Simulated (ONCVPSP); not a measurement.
## Transferability test, ONCV potential for actinium

Ac, optimised norm-conserving Vanderbilt (ONCV), made with ONCVPSP 4.0.1 (PBEsol, scalar-relativistic). Core [Xe] 4f14 5d10, reference 6s2 6p6 6d1 7s2. Waves: 6s+7s: rc 2.80 bohr, ncon 5, nbas 8, qcut 3.8 1/bohr, 2 projectors; 6p: rc 2.05 bohr, ncon 3, nbas 8, qcut 4.6 1/bohr, 1 projector; 6d: rc 4.00 bohr, ncon 4, nbas 8, qcut 3.7 1/bohr, 2 projectors, debl 3.9 Ha; f scattering state at 0.17 Ha: rc 4.00 bohr, ncon 4, nbas 7, qcut 3.5 1/bohr, 2 projectors, debl 1 Ha. Local part: polynomial inside 1.90 bohr (lpopt 3, dvloc0 6 Ha). Core correction: Teter function, fcfact 5, rcfact 1.25.

In the f channel the program set the typed energies aside and used 0.000, 1.000 Ha.

Energies are relative to the spin-unpolarised reference configuration 6s2 6p6 6d1 7s2; without spin polarisation the order of configurations can differ from experiment. Not all tests gave a result: 1 of 4 tests not solved or not reliable.

```json
{"valence configuration": "6s2 6p6 6d1 7s1", "charge": "+1", "ΔE all-electron (eV)": "6.298", "error AE − PS (meV)": "-6.0"}
{"valence configuration": "6s2 6p6 6d1 7s0", "charge": "+2", "ΔE all-electron (eV)": "17.536", "error AE − PS (meV)": "-30"}
{"valence configuration": "6s2 6p6 6d1 7s0 7p1", "charge": "+1", "ΔE all-electron (eV)": "9.894", "error AE − PS (meV)": "+11"}
```

Time and hardware: the ONCVPSP run behind this needed 6.4 s of wall time on one thread (processor not recorded).
